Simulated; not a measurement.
Effect of the nuclear size on the rutherfordium ion Rf2+, [Rn] 5f14 7s2. Calculated with a radial shooting solver on a logarithmic mesh with Libxc functionals: Dirac Kohn-Sham, LDA (Slater exchange, Perdew-Wang correlation), spin-unpolarised, spherical densities, finite nucleus; Fermi nuclear charge, rms radius 5.95 fm. The rms radius is varied about that value; shifts are against it.

rms radius (fm)	total energy shift (eV)	density at nucleus (e/bohr^3)	1s1/2 shift (meV)	2s1/2 shift (meV)	5p1/2 shift (meV)	6s1/2 shift (meV)	6p1/2 shift (meV)	7s1/2 shift (meV)	7p1/2 (empty) shift (meV)
5.2745	-256	1.877e+07	-94700	-18300	-37.7	-67.8	-1.77	-7.48	1.52
5.3638	-223	1.853e+07	-82400	-15900	-32.8	-59.0	-1.55	-6.51	1.32
5.9532	0	1.711e+07	0.000	0.000	0.000	0.000	0.000	0.000	0.000
6.4175	179	1.616e+07	66400	12800	26.6	47.4	1.27	5.23	-1.06
7.2034	490	1.479e+07	181000	35000	72.9	129	3.53	14.3	-2.89

Slopes of the eigenvalues against <r^2> in GHz/fm^2, as finite differences over the two radii next to the reference (eigenvalue slopes, not the field-shift constants of lines): 1s1/2 2900000, 2s1/2 560000, 5p1/2 1160, 6s1/2 2070, 6p1/2 54.9, 7s1/2 229, 7p1/2 (empty) -46.5.

Timing: 5 timed runs behind this needed 0.3 to 0.33 s of wall time each (median 0.32 s), on one thread (processor not recorded).
